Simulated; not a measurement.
Cost and result for the atomization energy of C2H8GaNSi (`[SiH3][CH2][Ga]1[CH2][NH]1`) (13 atoms, 13 bonds).

```xyz
13

Si    1.1429    1.4701   -1.4282
C    -0.3275    1.4465   -0.2691
Ga   -0.6926   -0.3185    0.4426
C    -1.1710   -2.1201    1.0134
N     0.0476   -1.5047    1.5846
H     1.3387    2.8245   -2.0131
H     0.9316    0.5070   -2.5429
H     2.3759    1.0807   -0.6966
H    -0.1250    2.1023    0.5832
H    -1.2175    1.8184   -0.7812
H    -2.0011   -2.3014    1.7003
H    -1.0364   -2.9577    0.3235
H     0.7343   -2.0469    2.0835
```

Charge 0, multiplicity 1. Correlated methods include outer-core shells of Ga, which these sets cover unevenly. Scalar relativity is left out up to krypton. The structure was optimised at the PBE0-D4/def2-TZVP level. It is one conformer, not always the lowest. Program: an electronic-structure code. All runs use 2 threads of an AMD EPYC 7R13 on a shared host and a share of an NVIDIA H100 80 GB. Times are those of one run each, without the atoms' runs, and a repeat can differ threefold. Electronic energies, without spin–orbit coupling; frozen cores. CCSD(T)/CBS adds CCSD(T) − MP2 in def2-TZVPP to the MP2 limit, and its time is that of the two runs behind it. T1 = 0.015. With those shells the extrapolation isn't a true limit. B3LYP takes the VWN-RPA correlation (the form of Gaussian; ORCA's B3LYP/G).

CCSD(T)/CBS is a level of theory with its own doubt, some kJ/mol a heavy atom from the limit and from the frozen cores, so smaller differences don't rank the functionals.

```
                             level  functions  wall time
                 B2PLYP/def2-TZVPP        295      2.9 s
   PBE-D4/def2-TZVPP (with forces)        295        3 s
r2SCAN-D4/def2-TZVPP (with forces)        295      3.3 s
                PBE0-D4/def2-TZVPP        295      3.9 s
  ωB97M-V/def2-TZVPP (with forces)        295      4.3 s
                CCSD(T)/def2-TZVPP        295      4.9 s
                    MP2/def2-QZVPP        570      5.5 s
                ωB97X-V/def2-TZVPP        295        6 s
 B3LYP-D4/def2-TZVPP (with forces)        295      6.5 s
                 CCSD(T)/CBS(def2)          –       10 s
```

(1) What atomization energy does each give, and how far from CCSD(T)/CBS? (An estimate is asked.)

Answers

(1) The calculation gave: 
```tsv
level	atomization (kcal/mol)	difference from CCSD(T)/CBS	per bond
B2PLYP/def2-TZVPP	1012.1	-16.0	-1.2
PBE-D4/def2-TZVPP (with forces)	1039.7	11.6	0.9
r2SCAN-D4/def2-TZVPP (with forces)	1026.3	-1.8	-0.1
PBE0-D4/def2-TZVPP	1024.6	-3.5	-0.3
ωB97M-V/def2-TZVPP (with forces)	1025.4	-2.7	-0.2
CCSD(T)/def2-TZVPP	1001.2	-26.9	-2.1
MP2/def2-QZVPP	1027.1	-1.0	-0.1
ωB97X-V/def2-TZVPP	1030.0	1.9	0.1
B3LYP-D4/def2-TZVPP (with forces)	1022.2	-5.9	-0.5
CCSD(T)/CBS(def2)	1028.1	0.0	0.0
```

In def2-TZVPP, CCSD(T) changes the Hartree–Fock value by +276.0 kcal/mol (the triples alone add +16.1 kcal/mol) and MP2 changes it by +286.0 kcal/mol; breaking electron pairs costs correlation energy, which Hartree–Fock lacks. From PBE to PBE0 (25 % exact exchange), in def2-TZVPP and without D4, the atomization energy moves by −14.1 kcal/mol: exact exchange takes away binding that semilocal exchange gives to molecules. The D4 term adds +10.8 kcal/mol with B3LYP and +5.7 kcal/mol with PBE0; it sums over pairs of atoms, weighted by their polarisabilities, and B3LYP, whose exchange is more repulsive, gets the larger term.
